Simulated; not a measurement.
The multiplicity was assumed; other spin states weren't computed. def2 core potentials replace the inner electrons of Hf.

Hf6O4(OH)4(CF3CO2)12 (charge 0, multiplicity 1)

These are the program with PBE-D3(BJ)/def2-SVP values and carry that method's errors.

The HOMO is -7.85 eV, the dipole moment is 0.86 D and the LUMO comes out as -3.90 eV. The HOMO–LUMO gap is 3.95 eV, the vertical ionisation energy (Delta-SCF) is 9.26 eV and the vertical electron affinity (Delta-SCF) comes out as 2.56 eV. The total energy is -7197.3345 Ha.

```xyz
102

Hf     2.5501    -0.0464     0.0054
Hf     0.0348     2.4656     0.0399
Hf     0.0409    -0.0849     2.5160
Hf    -2.4758    -0.0458     0.0016
Hf     0.0354    -2.5593    -0.0330
Hf     0.0379    -0.0093    -2.5094
O      1.4483     1.3442     1.4354
H      2.0043     1.9178     1.9934
O      1.0872     1.0179    -1.0294
O      1.0819    -1.1056     1.0311
O      1.4492    -1.4371    -1.4277
H      2.0162    -1.9836    -2.0015
O     -1.0092     0.9846     1.0660
O     -1.3737     1.3860    -1.3885
H     -1.9279     1.9632    -1.9446
O     -1.3744    -1.4790     1.3949
H     -1.9433    -2.0317     1.9608
O     -1.0045    -1.0734    -1.0543
O      3.6031     1.9183    -0.0508
O      1.9956     3.5225    -0.0255
C      3.1753     3.0996    -0.1906
C      4.2037     4.1374    -0.7165
F      4.1563     4.0921    -2.0695
F      5.4478     3.8405    -0.3194
F      3.8991     5.3781    -0.3161
O      3.6049    -0.1430     1.9644
O      2.0003    -0.1660     3.5719
C      3.1931    -0.2162     3.1574
C      4.2958    -0.3119     4.2483
F      4.6952     0.9449     4.5519
F      5.3532    -1.0031     3.8013
F      3.8297    -0.8952     5.3594
O      3.6053    -2.0080     0.0534
O      1.9977    -3.6133     0.0329
C      3.1845    -3.1957     0.1542
C      4.2425    -4.2633     0.5461
F      4.2621    -4.3392     1.8974
F      5.4640    -3.9218     0.1162
F      3.9252    -5.4675     0.0520
O      3.6048     0.0674    -1.9588
O      1.9964     0.0810    -3.5621
C      3.1790     0.2249    -3.1381
C      4.2073     0.7307    -4.1867
F      4.0495     2.0692    -4.2966
F      3.9885     0.1700    -5.3853
F      5.4652     0.4745    -3.8070
O     -0.0463     3.4908     2.0135
O     -0.0481     1.8638     3.5982
C     -0.1890     3.0516     3.1908
C     -0.6707     4.0903     4.2404
F     -2.0138     4.1962     4.1183
F     -0.1210     5.2927     4.0180
F     -0.3809     3.7003     5.4877
O     -1.9253     3.5209     0.1200
O     -3.5302     1.9146     0.1001
C     -3.1173     3.1059     0.1898
C     -4.2138     4.1967     0.3412
F     -4.6141     4.5661    -0.8970
F     -3.7375     5.2736     0.9790
F     -5.2720     3.7227     1.0124
O      0.1158     3.5494    -1.9082
O      0.1132     1.9649    -3.5343
C      0.2199     3.1485    -3.1019
C      0.4663     4.2366    -4.1841
F     -0.7109     4.5191    -4.7846
F      1.3271     3.7884    -5.1101
F      0.9543     5.3589    -3.6418
O     -1.9218    -0.0235     3.5701
O     -3.5290     0.0108     1.9658
C     -3.1044     0.1309     3.1501
C     -4.1387     0.6037     4.2078
F     -4.0466     1.9519     4.2847
F     -3.8724     0.0843     5.4142
F     -5.3877     0.2760     3.8553
O      0.1117    -2.0596     3.5405
O      0.1055    -3.6446     1.9137
C      0.1719    -3.2475     3.1114
C      0.2809    -4.3484     4.2029
F     -0.9532    -4.5620     4.7127
F      1.0939    -3.9531     5.1936
F      0.7406    -5.4972     3.6927
O     -3.5313    -2.0040    -0.0919
O     -1.9271    -3.6119    -0.1187
C     -3.1200    -3.1970    -0.1675
C     -4.2221    -4.2885    -0.2628
F     -4.6135    -4.5990     0.9948
F     -3.7571    -5.3961    -0.8543
F     -5.2839    -3.8400    -0.9457
O     -3.5289    -0.0885    -1.9590
O     -1.9242    -0.0634    -3.5661
C     -3.1169    -0.1300    -3.1536
C     -4.2216    -0.2079    -4.2438
F     -4.6765     1.0451    -4.4723
F     -5.2449    -0.9692    -3.8311
F     -3.7399    -0.7066    -5.3891
O     -0.0390    -3.5853    -2.0074
O     -0.0422    -1.9567    -3.5913
C     -0.1491    -3.1499    -3.1893
C     -0.5291    -4.2036    -4.2655
F     -1.8783    -4.3066    -4.2780
F     -0.0081    -5.4035    -3.9748
F     -0.1146    -3.8302    -5.4829
```
Charge 0, spin multiplicity 1.
